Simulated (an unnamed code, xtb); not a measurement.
Breaking the C2–H3 bond in C2H6Si (SMILES C[Si]C) (multiplicity 1 held, fragments rigid). Energies count from the point at 1.100 Å.
Geometry at that point (charge 0, multiplicity 1):
```xyz
9

Si     0.215    -0.100     0.716
C      0.532     1.334    -0.497
H     -0.401     1.915    -0.533
H      0.731     1.004    -1.521
H      1.323     2.011    -0.173
C     -0.815    -1.202    -0.447
H     -0.097    -1.683    -1.128
H     -1.511    -0.640    -1.079
H     -1.354    -1.997     0.069
```

R- and RO- levels are restricted; in cc, def2 and unpolarised 6-31G sets they are followed outwards from rest. U- levels take the lowest unrestricted solution at each point, which mixes spins at long bonds. Of the coupled-cluster curves, these end over 12 kcal/mol above U-CCSD(T), on another limit or by the restricted method's failure: R-CCSD/cc-pV(D+d)Z. Curves can end on different states.

Correlated levels freeze the cores.

Run with the unnamed code with Gaussian orbitals; xtb for the GFN methods. Values without a source in brackets are computed. The GFN methods have no spin term and hold the electronic entropy of 300 K.

Energies in kJ/mol.

| R (Å) | GFN2-xTB | U-HF/cc-pV(D+d)Z | U-MP2/cc-pV(D+d)Z | R-SCS-MP2/cc-pV(D+d)Z | R-CCSD/cc-pV(D+d)Z | U-CCSD(T)/cc-pV(D+d)Z |
|---|---|---|---|---|---|---|
| 0.880 | 111 | 126 | 135 | 136 | 136 | 137 |
| 0.990 | 20 | 25 | 29 | 30 | 30 | 30 |
| 1.100 | 0 | 0 | 0 | 0 | 0 | 0 |
| 1.210 | 16 | 16 | 13 | 12 | 12 | 11 |
| 1.320 | 48 | 54 | 47 | 46 | 45 | 43 |
| 1.485 | 108 | 128 | 116 | 114 | 111 | 108 |
| 1.650 | 171 | 204 | 200 | 187 | 181 | 176 |
| 1.925 | 266 | 283 | 334 | 298 | 283 | 280 |
| 2.201 | 338 | 313 | 386 | 387 | 359 | 356 |
| 2.531 | 398 | 327 | 409 | 466 | 419 | 403 |
| 2.971 | 444 | 332 | 418 | 528 | 460 | 420 |
| 3.521 | 469 | 334 | 421 | 550 | 480 | 423 |

Doubts at one or more of the structures used: a spin-contaminated determinant (U-HF/cc-pV(D+d)Z, U-MP2/cc-pV(D+d)Z, U-CCSD(T)/cc-pV(D+d)Z); a restricted determinant that unrestricted orbitals would lower (R-SCS-MP2/cc-pV(D+d)Z, R-CCSD/cc-pV(D+d)Z); other coupled-cluster roots lie near (R-CCSD/cc-pV(D+d)Z); T1 above 0.05 (R-CCSD/cc-pV(D+d)Z, U-CCSD(T)/cc-pV(D+d)Z); the program's own flag: large difference (U-CCSD(T)/cc-pV(D+d)Z).
